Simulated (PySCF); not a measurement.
Two-component Hartree-Fock for Cf⁸¹⁺ (californium, charge +81)

Start: [Ne] 3s2 3p5; 3p1/2 filled at m_j = -1/2, +1/2; 3p3/2 filled at m_j = -1/2, +1/2, +3/2. Calculated with PySCF 2.14 in an even-tempered Gaussian basis (17 s from 34 bohr⁻², ratio 2.4; 15 p from 44 bohr⁻², ratio 2.4; 4 d from 150 bohr⁻², ratio 2.6; 4 f from 230 bohr⁻², ratio 2.6): generalised Hartree-Fock with the X2C-1e Hamiltonian and a Gaussian nucleus; one run each with spin-orbit coupling (SO) switched off, then screened by Boettger's factors.

```csv
spinor shell,electrons,"ε, spin-free (eV)","ε, screened SO (eV)",weight of nominal j (screened SO),"rms radius, screened SO (bohr)"
1s1/2,2,-143463.2,-143341.3,1.000,0.0138
2s1/2,2,-33568.3,-33528.3,1.000,0.0556
2p1/2,2,-28699.5,-32699.6,1.000,0.0462
3s1/2,2,-13252.4,-13239.7,1.000,0.136
3p1/2,2,-11854.9,-12915.3,1.000,0.128
3p3/2,3,-11854.9,-11480.9,1.000,0.144
```

Where does 2p3/2 lie, and what is the 2p spin-orbit splitting (screened SO)?

At -27343.4 eV, 5356.2 eV above 2p1/2.

| quantity | spin-free | screened SO |
| --- | --- | --- |
| E (hartree) | -24276.13264 | -24416.33576 |
| M_J | 3/2 | 3/2 |
| ⟨J²⟩ | 3.750 | 3.750 |
| ⟨L²⟩ | 2.000 | 2.175 |
| ⟨S²⟩ | 0.750 | 0.925 |

Each row is a mean over spinors that exchange with the open shell spreads, by up to 40.019 eV (3s1/2).

Breit and QED terms are absent; they matter most for the inner s and p1/2 levels.

Densities and radii are taken from the X2C orbitals without a picture-change correction, which distorts them close to the nucleus.

Without spin-orbit coupling the j labels of p, d and f shells carry no meaning; the spin-free column gives the mean over the occupied spinors of each nl shell.
